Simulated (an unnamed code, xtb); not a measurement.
One start relaxed at several levels (xtb for GFN2-xTB, else the unnamed code in def2-TZVP; the unnamed code runs unrestricted): C3H5 (intended: SMILES C=C[CH2]), flat start with 0.12 A of noise.

```xyz
8

C      0.2482     1.0162    -1.1416
C     -0.5818     0.0242     0.1921
C      0.0527    -0.9547     0.8169
H      1.0937     0.5971    -1.1018
H     -0.5199     1.7759    -1.4566
H     -1.5733     0.2630     0.4809
H     -0.1114    -1.5740     1.6210
H      1.3919    -1.1478     0.5892
```
Charge 0, spin multiplicity 2.

Bonds are judged by distance (1.2 times the sum of covalent radii, 1.32 for bridging hydrogen, 1.5 where pieces are held stiffly; atoms across a flat four-ring of two O, N, S or halogen bridges, and doubly bridged s-block atoms, are not joined).

The multiplicity alone is fixed; the levels may sit in different spatial states.

```tsv
level	first stationary point	lowering from it (kcal/mol)	final structure	point group	C–C bonds (Å)	C–H bonds (Å)	lowest mode (cm⁻¹)	rough cost (core-s, shared machine)
GFN2-xTB	minimum	0.0	same bonds	C2v	1.372	1.074 to 1.083	426	-
PBE0-D3(BJ)	minimum	0.0	same bonds	C2v	[?]	[?]	[?]	200
```

**Question.** Estimate the withheld PBE0-D3(BJ) entries.

**Answer.** 
- PBE0-D3(BJ), C–C bonds (Å): 1.378
- PBE0-D3(BJ), C–H bonds (Å): 1.082 to 1.088
- PBE0-D3(BJ), lowest mode (cm⁻¹): 424

GFN2-xTB: This xTB method has no spin polarisation; the multiplicity only sets the occupations.
PBE0-D3(BJ): At the end point <S²> = 0.79.
